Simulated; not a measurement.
A set of 12 reactions (redistribution), with CCSD(T)/CBS values in kJ/mol:

| reaction | ΔE |
| --- | --- |
| `O[AsH][SiH3]` + `BSC=C` → `O[AsH2]` + `BSC(=C)[SiH3]` | 21.1 |
| `C[N](C)[Mo]([OH])(=[S])=[S]` + `[NH2][Ga]([NH2])[OH]` → `[OH][Mo]([OH])(=[S])=[S]` + `C[N](C)[Ga]([NH2])[NH2]` | 36.3 |
| `C[N](C)[Hf]([F])([Cl])[I]` + `[F][Zr]([F])([F])[F]` → `[F][Hf]([F])([Cl])[I]` + `C[N](C)[Zr]([F])([F])[F]` | 19.6 |
| `O[Si]([SiH3])(S)Cl` + `[F][Hf]([F])([F])[I]` → `O[Si](F)([SiH3])S` + `[F][Hf]([F])([Cl])[I]` | -26.8 |
| `C[Te][AsH]O` + `CC[SiH3]` → `O[AsH][SiH3]` + `CC[Te]C` | 69.2 |
| `O[Si]([SiH3])(S)Cl` + `[SiH3][GaH][SH]` → `O[Si]([SiH3])([SiH3])Cl` + `[SH][GaH][SH]` | -1.4 |
| `[CH3][Al]([Cl])[Br]` + `CC(C)BCl` → `C[CH](C)[Al]([CH3])[Br]` + `ClBCl` | 100.2 |
| `COB(S)Cl` + `[NH2][GeH2][O][SiH](N)F` → `COB(F)S` + `[NH2][GeH2][O][SiH](N)Cl` | 0.3 |
| `N[Si@H](F)N[Si@H](N)F` + `N[SiH](Cl)Br` → `N[SiH](F)Br` + `N[Si@H](F)N[Si@@H](N)Cl` | 2.3 |
| `C[N](C)[Mg][F]` + `[CH3][Hf]([Cl])([Br])[O][SiH3]` → `[F][Mg][O][SiH3]` + `C[N](C)[Hf]([CH3])([Cl])[Br]` | -28.8 |
| `CO[SiH2]BO` + `B[CH2][AlH2]` → `B[SiH2]BO` + `CO[CH2][AlH2]` | 252.7 |
| `BOBF` + `N[SiH2][GeH3]` → `NBF` + `BO[SiH2][GeH3]` | -49.0 |

Program: an electronic-structure code. Geometries: PBE0-D4/def2-TZVP. ΔE: electronic, gas phase. CBS: MP2 limit from def2 TZ/QZ plus the TZ coupled-cluster correction, frozen cores. This one scheme is used for every species. Functionals use def2-TZVPP. B3LYP here is the variant with VWN-RPA as its local correlation; programs differ in this. Elements past krypton have def2 core potentials. For As, Br, Ga, Ge, Hf, I, Mg, Mo, Te, Zr outer-core shells are correlated without core-valence functions, which leaves a few kJ/mol of doubt a bond. Scalar relativity is left out up to krypton. Each species was taken in one conformer, which may not be the lowest.

Q: Give the mean, mean absolute and largest difference (level minus CCSD(T)/CBS, kJ/mol) for: PBE-D4, r2SCAN-D4, B3LYP-D4, ωB97X-V, ωB97M-V, B2PLYP, PBE0, B3LYP, HF/def2-TZVPP, CCSD/def2-TZVPP, CCSD(T)/def2-TZVPP, SCS-MP2/def2-QZVPP, HF/CBS(def2), CCSD/CBS(def2). (Estimate.)

A: the program gave:
| level | mean | mean absolute | largest |
| --- | --- | --- | --- |
| PBE-D4 | -1.5 | 8.0 | -21.1 |
| r2SCAN-D4 | -0.4 | 4.1 | -9.9 |
| B3LYP-D4 | -0.7 | 5.1 | -9.0 |
| ωB97X-V | -1.2 | 4.1 | -13.0 |
| ωB97M-V | 0.0 | 3.7 | -11.6 |
| B2PLYP | 0.4 | 2.7 | 8.6 |
| PBE0 | -0.9 | 6.1 | -13.8 |
| B3LYP | -0.8 | 6.3 | 14.9 |
| HF/def2-TZVPP | -1.1 | 8.9 | -17.3 |
| CCSD/def2-TZVPP | -1.2 | 2.1 | 5.0 |
| CCSD(T)/def2-TZVPP | -1.0 | 1.7 | -3.7 |
| SCS-MP2/def2-QZVPP | 1.5 | 2.5 | 10.6 |
| HF/CBS(def2) | -1.0 | 8.6 | -16.8 |
| CCSD/CBS(def2) | -0.2 | 1.6 | -4.7 |

The largest T1 diagnostic in the set is 0.025, for `[OH][Mo]([OH])(=[S])=[S]` (customary mark 0.02).

CCSD(T)/CBS is a level of theory with its own doubt, and the functionals carry their triple-zeta basis error, so these figures describe this set and don't rank the functionals.

Wall-clock times of runs on species here (4 to 16 atoms): PBE-D4/def2-TZVPP single point (45 runs), 0.45 to 17 s each on 2 to 4 threads, plus one NVIDIA H100 GPU for 11 of the runs; B3LYP-D4/def2-TZVPP single point (45 runs), 0.6 to 20 s each on 2 to 4 threads, plus one NVIDIA H100 GPU for 11 of the runs; B97M-V/def2-TZVPP single point (35 runs), 1.1 to 26 s each on 2 to 4 threads, plus one NVIDIA H100 GPU for 7 of the runs; MP2/def2-QZVPP single point (39 runs), 4.1 to 92 s each on 2 to 4 threads, plus one NVIDIA H100 GPU for 12 of the runs; PBE0-D4/def2-TZVP relaxation (45 runs), 3 s to 3.7 min each on 2 to 4 threads, plus one NVIDIA H100 GPU for 14 of the runs; PBE0-D4/def2-TZVP vibrational analysis (35 runs), 11 s to 4.3 min each on 2 to 4 threads, plus one NVIDIA H100 GPU for 8 of the runs. They ran on various AMD EPYC, Arm Neoverse and Intel Xeon processors (where recorded). Some hosts and some GPUs were shared with other jobs. The program was a development build.
